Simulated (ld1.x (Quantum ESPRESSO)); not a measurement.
# Re (Z = 75): ultrasoft pseudisation with PBEsol, scalar-relativistic reference atom.

ld1.x (Quantum ESPRESSO) 7.5 was run on this input:

```
&input
   title='Re', zed=75., rel=1, dft='PBESOL', iswitch=3,
   config='[Xe] 4f14 5d5 6s2 6p0',
   nld=3, rlderiv=2.50, eminld=-5.0, emaxld=5.0, deld=0.02
 /
 &inputp
   pseudotype=3, tm=.true., lloc=-1, rcloc=0.85,
   nlcc=.false.,
   file_pseudopw='Re.UPF', file_wfcaegen='ae.wfc', file_wfcncgen='nc.wfc', file_beta='beta', file_chi='chi', file_wfcusgen='us.wfc'
 /
6
6S  1  0   2.00   0.00  1.95  2.30  0.0
6S  1  0   0.00   0.65  1.95  2.30  0.0
5P  2  1   6.00   0.00  1.60  1.95  0.0
6P  3  1   0.00   0.00  1.60  1.95  0.0
5D  3  2   5.00   0.00  0.65  0.65  0.0
5D  3  2   0.00   2.35  0.65  0.65  0.0
 &test
   configts(1)='5p6 5d5 6s2 6p0'
 /
```

Command:

```bash
ld1.x < Re.in > Re.out
```

Resulting log (shortened: banner, matrices, multipoles, cross overlaps and the repeated all-electron block are left out):

```
[... start of the log left out ...]

       Warning: n=3, l=2 expected 0 nodes, found 2
       Setting wfc to zero for this iteration
       (This warning will only be printed once per wavefunction)

       Zero norm: self consistency problem; state:  2 (l=  2, j=0.0)

     ------------------- End of pseudopotential generation -------------------

     Computing logarithmic derivative in   2.49373

       Warning: n=2, l=1 expected 0 nodes, found 1
       Setting wfc to zero for this iteration
       (This warning will only be printed once per wavefunction)

       Zero norm: self consistency problem; state:  1 (l=  1, j=0.0)
       Zero norm: self consistency problem; state:  2 (l=  2, j=0.0)

       Warning: n=1, l=0 expected 0 nodes, found 2
       Setting wfc to zero for this iteration
       (This warning will only be printed once per wavefunction)

       Zero norm: self consistency problem; state:  3 (l=  0, j=0.0)
       Zero norm: self consistency problem; state:  1 (l=  1, j=0.0)
       Zero norm: self consistency problem; state:  2 (l=  2, j=0.0)
       Zero norm: self consistency problem; state:  3 (l=  0, j=0.0)
       Zero norm: self consistency problem; state:  1 (l=  1, j=0.0)
       Zero norm: self consistency problem; state:  2 (l=  2, j=0.0)
       Zero norm: self consistency problem; state:  3 (l=  0, j=0.0)

 %%%%%%%%%%%%%%%%%%%%%%%%%%%%%%%%%%%%%%%%%%%%%%%%%%%%%%%%%%%%%%%%%%%%%%%%%%%%%%
     Error in routine run_pseudo (1):
     Errors in PS-KS equation
 %%%%%%%%%%%%%%%%%%%%%%%%%%%%%%%%%%%%%%%%%%%%%%%%%%%%%%%%%%%%%%%%%%%%%%%%%%%%%%

     stopping ...
```

The run stopped because the pseudo-atom solver did not find the valence states with the expected number of nodes, which is the usual sign of a ghost state.

The run took about 1.8 s on one core of a shared server CPU.
